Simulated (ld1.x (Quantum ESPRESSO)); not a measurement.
## Scattering properties, TM potential for Es (Z = 99)

ld1.x (Quantum ESPRESSO) 7.5 input, shortened:

```
&input
   title='Es', zed=99., rel=2, dft='PZ', iswitch=3,
   config='[Rn] 5f11 6d0 7s0 7p0', rel_dist='average'
 /
 &inputp
   pseudotype=2, tm=.true., lloc=-1, rcloc=1.20,
   nlcc=.false.
 /
4
6S  1  0   2.00   0.00  2.25  2.25  0.0
6P  2  1   6.00   0.00  1.70  1.70  0.0
5D  3  2  10.00   0.00  1.15  1.15  0.0
5F  4  3  11.00   0.00  1.20  1.20  0.0
 &test
   configts(1)='5d10 5f11 6s2 6p6 6d0 7s0 7p0'
 /
```

Open shells are filled in proportion to 2j + 1 (rel_dist='average').

The phase is arctan(r·u′/u) with u = r·R(r), unwrapped; energies in Ry, scanned from -13 to 5 Ry. A pole is an energy at which the radial function vanishes at the test radius. The pseudo phase is shifted by a multiple of π to meet the all-electron one at the reference energy, and phase errors are pseudo minus all-electron; the curves can meet again beyond the range given. Levels narrower than the energy grid can be missing from the lists of poles. n/a: not evaluated, since a narrow level or a reset projector energy made the automatic matching unsafe.

| channel | radius (bohr) | reference energy (Ry) | poles, all-electron | poles, pseudo | unbroken range about the reference energy with phases within 0.05 rad | phase error 1 Ry above the reference energy (rad) |
| --- | --- | --- | --- | --- | --- | --- |
| s | 2.46 | -5.35 | -5.19, 3.78 | -5.19, 2.18 | below -1.8 | -0.002 |
| p1/2 | 2.46 | -3.69 | -3.37 | -3.34 | below -3.6 | +0.009 |
| p3/2 | 2.46 | -2.66 | -1.96 | -1.96 | n/a | n/a |
| d3/2 | 2.46 | -11.28 | 0.80 | 0.82 | below 4.7 | +0.000 |
| d5/2 | 2.46 | -10.29 | 1.07 | 1.06 | below 5.0 | +0.000 |
| f5/2 | 2.46 | -1.48 | -1.34 | -1.34 | the whole range | +0.000 |
| f7/2 | 2.46 | -1.35 | -1.18 | -1.18 | the whole range | +0.000 |

A Bessel basis up to 400 Ry misses an occupied level by 0.23 Ry, so cutoffs and ghosts were not judged.

Phases in the d5/2 channel:

```tsv
E (Ry)	all-electron	pseudo
-13.00	1.451	1.451
-12.52	1.448	1.448
-12.04	1.446	1.446
-11.56	1.442	1.442
-11.08	1.439	1.439
-10.60	1.435	1.435
-10.12	1.435	1.435
-9.64	1.429	1.429
-9.16	1.425	1.425
-8.68	1.419	1.419
-8.20	1.414	1.414
-7.72	1.408	1.408
-7.24	1.401	1.401
-6.76	1.393	1.393
-6.28	1.385	1.385
-5.80	1.374	1.374
-5.32	1.362	1.362
-4.84	1.347	1.347
-4.36	1.329	1.329
-3.88	1.305	1.305
-3.40	1.272	1.272
-2.92	1.225	1.225
-2.44	1.150	1.150
-1.96	1.010	1.010
-1.48	0.674	0.672
-1.00	-0.245	-0.250
-0.52	-1.057	-1.060
-0.04	-1.346	-1.347
0.44	-1.476	-1.477
0.92	-1.552	-1.553
1.40	-1.607	-1.608
1.88	-1.652	-1.654
2.36	-1.696	-1.698
2.84	-1.744	-1.746
3.32	-1.803	-1.807
3.80	-1.888	-1.894
4.28	-2.031	-2.043
4.76	-2.333	-2.365
```

Time and hardware: the run behind this took 8.2 s of wall time on one thread (processor not recorded).
